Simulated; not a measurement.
Values are calculated unless marked as measured or tabulated.
P4+, configuration [He] 2s1 2p6 3s1 3p1 (not the ground configuration). Level of theory: scalar-relativistic Kohn-Sham, SCAN, spin-polarised, spherical densities, finite nucleus; open shells are filled with parallel spins first; meta-GGA in the generalised Kohn-Sham scheme; Fermi nuclear charge, rms radius 3.1889 fm (a radial shooting solver on a logarithmic mesh with Libxc functionals).

Radial electron density D(r) = 4 pi r^2 rho(r):

r (bohr),D(r) (e/bohr),spin D(r)
0.00424,0.4366,0.0192
0.005348,0.6699,0.0294
0.006798,1.034,0.0453
0.008573,1.554,0.0680
0.0109,2.336,0.102
0.01385,3.447,0.150
0.01747,4.907,0.212
0.02221,6.867,0.293
0.02824,9.254,0.387
0.03561,11.80,0.479
0.04527,14.33,0.550
0.05709,16.14,0.563
0.07258,16.78,0.485
0.09226,15.87,0.315
0.1164,13.88,0.132
0.1479,11.82,0.0969
0.188,11.15,0.423
0.2371,12.25,1.15
0.3015,14.06,2.07
0.3802,14.41,2.52
0.4833,12.03,2.18
0.6144,7.739,1.34
0.7748,4.009,0.842
0.985,2.138,1.08
1.242,1.788,1.55
1.579,1.528,1.50
2.007,0.8651,0.863
2.532,0.2897,0.290
3.218,0.04777,0.0478
4.091,0.003517,0.00352
5.16,0.0001131,0.000113

D(r) has 2 maxima, at r = 0.0714, 0.351 bohr, and minima at 0.182 bohr, inside which lie 2.23 electrons.

Cost: the calculation behind this took 0.17 s on one thread (processor not recorded).
